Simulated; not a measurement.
Reactions of C4H8Si, SMILES `C=CC1C[SiH2]1`.

Computed with an electronic-structure code on PBE0-D4/def2-TZVP structures; ΔE is electronic, products minus reactants. CCSD(T)/CBS adds triple-zeta CCSD(T) − MP2 to the extrapolated MP2 energy (def2 sets, frozen cores). This one scheme is used for every species, atoms too. For atomizations the MP2-based limit and the directly extrapolated one differ by several kJ/mol either way, and by 10 to 25 for some Ge, Se and Sn compounds, so smaller differences from it don't rank the levels. Functionals use def2-TZVPP. B3LYP here is the variant with VWN-RPA as its local correlation; programs differ in this. Open shells (•) are unrestricted, without spin–orbit coupling. Spin–orbit coupling would lower the free atoms: a little for C, Si. Elements past krypton have def2 core potentials. For I, Se outer-core shells are correlated without core-valence functions, so the limit isn't a true one: a few kJ/mol of doubt a bond, and 10 to 20 or more in all where bonds break to atoms. Scalar relativity is left out up to krypton. Each species was taken in one conformer, which may not be the lowest.

```tsv
reaction	CCSD/CBS(def2) (kJ/mol)	B3LYP-D4 (kJ/mol)	HF/CBS(def2) (kJ/mol)	PBE-D4 (kJ/mol)
`C=CC1C[SiH2]1` → `C=C1[SiH2]C1C`	34	32	32	31
`C=CC1C[SiH2]1` → 4 C• + 8 H• + Si•	4986	5069	3783	5171
`C=CC1C[SiH2]1` + `OCc1ccccc1` → `C=COCc1ccccc1` + `C1C[SiH2]1`	36	29	22	31
`C=CC1C[SiH2]1` + H₂Se → `[SeH]C1C[SiH2]1` + `C=C`	19	24	18	27
`C=CC1C[SiH2]1` + H₂S → `SC1C[SiH2]1` + `C=C`	26	30	22	31
`C=CC1C[SiH2]1` → `[SiH3]C1=CCC1`	-12	-5	-29	-2
`C=CC1C[SiH2]1` + HI → `C=CI` + `C1C[SiH2]1`	22	25	23	24
```

Give the CCSD(T)/CBS values in the same order. (Estimate.)

The calculation gave: 34, 5059, 36, 19, 27, -10, 21 kJ/mol.

Largest T1 diagnostic: 0.012, for Si•.

Wall-clock times of runs on species here (2 to 20 atoms): PBE-D4/def2-TZVPP single point (13 runs), 0.2 to 13 s each on 2 to 6 threads, plus one NVIDIA H100 GPU for 2 of the runs; PBE0-D4/def2-TZVP vibrational analysis (11 runs), 2.9 s to 9 min each on 2 to 4 threads, plus one NVIDIA H100 GPU for one of the runs. They ran on various AMD EPYC, Arm Neoverse and Intel Xeon processors (where recorded). Some hosts and some GPUs were shared with other jobs. The program was a development build.
